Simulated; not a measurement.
`N=[C](O)[GaH2]` + `NBO` → `OB[NH][GaH2]` + `N=CO`  (ligand exchange at a Ga–C bond)

Program: an electronic-structure code. Geometries: PBE0-D4/def2-TZVP. ΔE: electronic, gas phase. CBS: MP2 limit from def2 TZ/QZ plus the TZ coupled-cluster correction, frozen cores. This one scheme is used for every species. Functionals use def2-TZVPP. For Ga outer-core shells are correlated without core-valence functions, which leaves a few kJ/mol of doubt a bond. Scalar relativity is left out up to krypton. One conformer a species, not always the lowest. Close contacts that the SMILES don't draw, and that count in the energies: Ga···O 2.21 Å in `OB[NH][GaH2]`.

| level | ΔE (eV) |
| --- | --- |
| revPBE-D4 | -0.40 |
| B97M-V | -0.54 |

**Question.** What does CCSD(T)/CBS give? (Estimate.)

**Answer.** The program gave: -0.54 eV. The listed levels differ from it by 0.14, 0.00 eV.

Largest T1 diagnostic among the species: 0.015.

From PBE to PBE0 (25 % exact exchange), in def2-TZVPP and without D4, ΔE moves by −0.07 eV. Leaving LDA and LC-ωPBE aside and taking each functional with its dispersion term where it has one, the values, not all of them listed here, spread over 0.19 eV, from PBE-QIDH to BLYP-D4. LDA lies −0.14 eV from PBE without D4.

CCSD(T)/CBS has its own doubt, a few kJ/mol and more with outer-core shells, so smaller differences from it don't rank the levels.

Wall-clock times of runs on species here (6 to 9 atoms): BLYP-D4/def2-TZVPP single point (4 runs), 0.75 to 3 s each; PBE0-D4/def2-TZVP vibrational analysis (4 runs), 23 s to 2.4 min each. They ran on 2 threads of Arm Neoverse V1 or Arm Neoverse V2 (where recorded). Some hosts were shared, so the times are rough. The program was a development build.
